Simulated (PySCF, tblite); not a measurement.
Compound: C5H11FS (charge +1 and doublet state).
Atom-mapped SMILES: `[CH3:1][CH2:2][S+:3][CH2:4][CH2:5][CH2:6][F:7]` (hydrogens: H8, H9, H10 on C1; H11, H12 on C2; H13, H14 on C4; H15, H16 on C5; H17, H18 on C6)

Jobs on this species (18 atoms, 65 electrons) with PySCF (density fitting) and tblite. Hardware of each: one thread, Arm Neoverse N1 (aarch64) (shared host). The host was shared with other jobs, so the times are rough.

```json
{"level and settings": "GFN2-xTB", "work": "Hessian by finite differences", "basis functions": "–", "SCF cycles": "–", "wall time": "–"}
{"level and settings": "UKS B3LYP, pcH-1 on C F H S, non-relativistic, mean-field spin-orbit, GIAO", "work": "unrestricted SCF, g, hyperfine, density and orbital grids written", "basis functions": "295", "SCF cycles": "?", "wall time": "?"}
{"level and settings": "GFN2-xTB", "work": "L-BFGS relaxation", "basis functions": "–", "SCF cycles": "–", "wall time": "–"}
```

**Question.** Fill in the missing figures.

**Answer.** 
- UKS B3LYP, pcH-1 on C F H S, non-relativistic, mean-field spin-orbit, GIAO; unrestricted SCF, g, hyperfine, density and orbital grids written: 2.0 min, 13 SCF cycles
